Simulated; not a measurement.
Th38+, configuration [Kr] 4d10 4f6.

Method: Dirac Kohn-Sham, LB94 model potential, spin-unpolarised, spherical densities, finite nucleus; open shells fill j = l - 1/2 first; Fermi nuclear charge, rms radius 5.7848 fm; computed with a radial shooting solver on a logarithmic mesh with Libxc functionals.

Energy parts (hartree):
part                   energy
kinetic            31300.5513
electron-nucleus  -63270.5818
Hartree             6661.3098
(The LB94 potential has no energy functional, so no total or exchange-correlation energy is given.)

Orbitals (lengths in bohr, moments of r in powers of bohr; <r^-3> diverges for s and p1/2; r(90%) holds 90 % of the orbital's charge):
orbital	occ.	eigenvalue (hartree)	r(90%)	<r>	<r^-3>
1s1/2	2	-4096.863	0.0260	0.01409	-
2s1/2	2	-803.7117	0.0922	0.05837	-
2p1/2	2	-777.7044	0.0799	0.04733	-
2p3/2	4	-650.5816	0.0931	0.05730	32820
3s1/2	2	-241.5176	0.223	0.1514	-
3p1/2	2	-229.4891	0.215	0.1422	-
3p3/2	4	-200.1663	0.239	0.1598	8138
3d3/2	4	-180.6401	0.214	0.1380	1445
3d5/2	6	-174.6047	0.221	0.1432	1126
4s1/2	2	-96.64445	0.456	0.3201	-
4p1/2	2	-91.23720	0.457	0.3168	-
4p3/2	4	-82.89232	0.499	0.3476	2362
4d3/2	4	-74.16577	0.497	0.3389	407.3
4d5/2	6	-72.52531	0.509	0.3476	311.1
4f5/2	6	-61.54967	0.486	0.3222	82.02
4f7/2	0	-61.07710	0.491	0.3260	77.39
5s1/2	0	-51.51896	0.807	0.5804	-
5p1/2	0	-49.05477	0.820	0.5863	-
5p3/2	0	-45.87237	0.874	0.6269	929.5

The highest occupied level is 4f5/2 at -1674.9 eV. The electron density at the nucleus is 5.213e+06 e/bohr^3. For comparison, the ionisation energy in NIST's Atomic Spectra Database is 1680 eV (theoretical). In exact Kohn-Sham theory the highest level is minus the ionisation energy, but local and semilocal functionals leave it too shallow, through self-interaction and a potential that decays too fast; potentials with the right tail come closer. The density falls to 0.001 e/bohr^3 at r = 1.02 bohr.

Beside tabulated values, note that spin-unpolarised runs miss the spin-polarisation part of the exchange energy of open shells.

Run time: the calculation behind this needed 0.13 s on one thread (processor not recorded).
